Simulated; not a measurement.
Harmonic frequencies (cm⁻¹) at PBE0-D4/def2-TZVP from the program: 8, 42, 42, 142, 150, 227, 352, 407, 408, 601, 973, 1049, 1049, 1399, 1456, 1456, 2421, 2700, 3071, 3156, 3156.

Each molecule was computed in one conformer, which needn't be the lowest.

(1) Which molecule is it?
A. `[SiH3][N]([SiH3])[Ag]`
B. `CC#[N+][Ag-][CH3]`
C. `CC#[N+][Ag-][OH]`
D. `CC#[N+][Ag-][SH]`

Results:

(1) D.

Wall times of runs on species here: PBE0-D4/def2-TZVP vibrational analysis (4 runs), 59 s to 2.2 min each. They ran on 4 threads of Arm Neoverse V2 or Intel Xeon 6975P-C. Shared hosts; development build.
